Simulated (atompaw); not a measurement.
PBE PAW (atompaw) dataset for Pm (Z = 61), scalar-relativistic all-electron reference.

The input file (atompaw 4.2.0.5):

```
Pm 61
GGA-PBE scalarrelativistic loggrid 2001 logderivrange -5 5 251
6 6 5 4 0 0
6 1 0
5 2 1
4 3 4
0 0 0
c
c
c
c
v
v
c
c
c
v
v
c
c
v
v
3
3.00 2.50 2.50 2.60
n
n
y
0.15
n
y
0.1
n
custom polynom vanderbiltortho sinc
4 0.5 troulliermartins
2.40
3.00
2.65
3.00
3.00
3.00
1.20
1.20
PWSCFOUT
UPFDX 0.0125d0 UPFXMIN -7.d0 UPFZMESH 61.d0
END
```

Command:

```bash
atompaw < Pm.input > Pm.log
```

Resulting log (summary file):

```
Completed calculations for Pm (AE)

 Exchange-correlation type: GGA, Perdew-Burke-Ernzerhof

 Radial integration grid is logarithmic
 r0 =   1.1058793E-04 h =   6.7458638E-03   n =      2001 rmax =   8.0000000E+01

 Scalar relativistic calculation

 AEatom converged in  38 iterations
   nz     =  61.00
   delta  =       3.507398824277E-15

 All Electron Orbital energies:
  n  l      occupancy      energy
  1  0      2.0000000E+00 -3.3096859E+03
  2  0      2.0000000E+00 -5.3852222E+02
  3  0      2.0000000E+00 -1.1787673E+02
  4  0      2.0000000E+00 -2.3843032E+01
  5  0      2.0000000E+00 -3.3230766E+00
  6  0      2.0000000E+00 -2.8896945E-01
  2  1      6.0000000E+00 -4.8093337E+02
  3  1      6.0000000E+00 -9.9797468E+01
  4  1      6.0000000E+00 -1.7899856E+01
  5  1      6.0000000E+00 -1.8628517E+00
  6  1      0.0000000E+00 -9.8397325E-02
  3  2      1.0000000E+01 -7.5025737E+01
  4  2      1.0000000E+01 -9.5039190E+00
  5  2      1.0000000E+00 -2.0850005E-01
  4  3      4.0000000E+00 -5.4970523E-01

 Total energy
   Total                    :   -20040.95276544513399

 ---
 Completed calculations for Pm (SC)

 Exchange-correlation type: GGA, Perdew-Burke-Ernzerhof

 Radial integration grid is logarithmic
 r0 =   1.1058793E-04 h =   6.7458638E-03   n =      2001 rmax =   8.0000000E+01

 Scalar relativistic calculation

 SCatom converged in   6 iterations
   nz     =  61.00
   delta  =       3.013203602080E-17

 Valence Electron Orbital energies:
  n  l      occupancy      energy
   5  0      2.0000000E+00 -3.3230766E+00
   6  0      2.0000000E+00 -2.8896945E-01
   5  1      6.0000000E+00 -1.8628517E+00
   6  1      0.0000000E+00 -9.8397325E-02
   5  2      1.0000000E+00 -2.0850005E-01
   4  3      4.0000000E+00 -5.4970523E-01

 Total energy
   Total                    :   -20040.95276546614696
   Valence                  :     -568.61875208804054

 PAW parameters:
       lmax =            3
         rc =    3.0147036244253580
        irc =         1515
   rc_shape =    2.5126949783284545
    rc_vloc =    2.5126949783284545
    rc_core =    2.6164875860623056
   Vloc: Norm-conserving Troullier-Martins with l= 4;e=   5.0000E-01
   Projector type: polynomial pseudization + Vanderbilt ortho.
   Sinc^2 compensation charge shape zeroed at   2.5127E+00

 Number of basis functions     8
 No.   n  nodes  l      Energy         Cp coeff         Occ
  1    5    4    0   -0.3323077E+01  0.3293666E+00  0.2000000E+01
  2    6    5    0   -0.2889695E+00  0.9141215E+01  0.2000000E+01
  3    5    3    1   -0.1862852E+01  0.1047467E+01  0.6000000E+01
  4    6    4    1   -0.9839732E-01  0.3798973E+02  0.0000000E+00
  5    5    2    2   -0.2085001E+00  0.1011098E+03  0.1000000E+01
  6  999    3    2    0.1500000E+00  0.5828056E+01  0.0000000E+00
  7    4    0    3   -0.5497052E+00  0.9769995E+02  0.4000000E+01
  8  999    1    3    0.1000000E+00  0.3501839E+03  0.0000000E+00

 Eigenvalues of overlap operator (in the basis of projectors):
    1        2.13790681E-01
    2        4.43123490E-01
    3        1.00671815E+00
    4        5.66902153E+00
    5        4.87904300E+01
    6        1.07160007E+03
    7        1.36074367E+03
    8        1.76892483E+03

 Orbital leakage outside PAW augmentation regions
   orb  is_core?  %out_of_sphere
   1 0    T           0.00
   2 0    T           0.00
   3 0    T           0.00
   4 0    T           0.00
   5 0    F           0.48
   6 0    F          79.07
   2 1    T           0.00
   3 1    T           0.00
   4 1    T           0.00
   5 1    F           2.49
   6 1    F          94.04
   3 2    T           0.00
   4 2    T           0.00
   5 2    F          37.22
   4 3    F           0.74

 Summary of PAW energies
   Total valence energy     :   -568.61874336835990
   Smooth energy            :     28.54202755138130
   One center               :   -597.16077091974114
   Smooth kinetic           :     50.02014012857645
   Vloc energy              :    -16.09833872224757
   Smooth exch-corr         :    -11.92550115997719
   One-center xc            :   -444.65173948167774
```

The run took about 16 s on one core of a shared server CPU.
